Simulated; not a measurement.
All-electron atom: Cf XXXVIII in [Kr] 4d10 4f14 5s1.

Method: scalar-relativistic Kohn-Sham, PBE, spin-polarised, spherical densities, finite nucleus; open shells are filled with parallel spins first (spin-orbit coupling, left out, can overturn this in heavy ions); Fermi nuclear charge, rms radius 5.84 fm (estimated from 0.836 A^(1/3) + 0.57 fm); computed with a radial shooting solver on a logarithmic mesh with Libxc functionals.

Energy parts (hartree):
| part | energy |
|---|---|
| total | -32233.4214 |
| kinetic | 39084.5594 |
| electron-nucleus | -79770.6670 |
| Hartree | 8933.8074 |
| exchange-correlation | -481.1213 |

Orbitals (lengths in bohr, moments of r in powers of bohr; <r^-3> diverges for s and p1/2):
orbital  occ.  eigenvalue (hartree)  <1/r>  <r^-3>       <r^4>      <r>
1s up       1             -5025.173  138.0       -   1.389e-07  0.01240
1s down     1             -5025.152  138.0       -   1.389e-07  0.01240
2s up       1             -999.7472  32.60       -  0.00001837  0.05197
2s down     1             -999.7350  32.60       -  0.00001837  0.05197
2p up       3             -819.7218  26.22   62520  0.00001789  0.04933
2p down     3             -819.7102  26.22   62520  0.00001789  0.04933
3s up       1             -290.0118  11.96       -   0.0006417   0.1341
3s down     1             -289.9998  11.96       -   0.0006417   0.1341
3p up       3             -240.6794  10.19   15620   0.0008028   0.1397
3p down     3             -240.6675  10.19   15620   0.0008028   0.1397
3d up       5             -202.0827  9.382    1634   0.0006225   0.1274
3d down     5             -202.0709  9.382    1634   0.0006225   0.1274
4s up       1             -107.4549  5.294       -     0.01205   0.2860
4s down     1             -107.4320  5.295       -     0.01203   0.2859
4p up       3             -91.13717  4.598    4376     0.01684   0.3091
4p down     3             -91.10925  4.600    4379     0.01681   0.3090
4d up       5             -76.27202  4.178   429.0     0.01979   0.3167
4d down     5             -76.23931  4.181   429.5     0.01973   0.3165
4f up       7             -61.25035  3.869   101.0     0.01831   0.3023
4f down     7             -61.21866  3.872   101.1     0.01823   0.3021
5s up       1             -53.41111  2.692       -      0.1409   0.5387
5s down     0             -53.29279  2.693       -      0.1407   0.5385
5p up       0             -47.20185  2.405    1515      0.1962   0.5838
5p down     0             -47.08323  2.405    1514      0.1959   0.5836
6s up       0             -32.37651  1.657       -      0.9410   0.8716
6s down     0             -32.23162  1.658       -      0.9439   0.8719

The highest occupied level is 5s up at -1453.4 eV. Summed over all electrons, <r^2> = 4.168 bohr^2, which gives a Langevin (diamagnetic) susceptibility term of -3.3 x 10^-6 cm^3/mol. The spin density at the nucleus is 17207 e/bohr^3 (1s 51, 2s 15, 3s 7, 4s -10, 5s 17144).

The run behind this needed 0.25 s of wall time on one thread (processor not recorded).
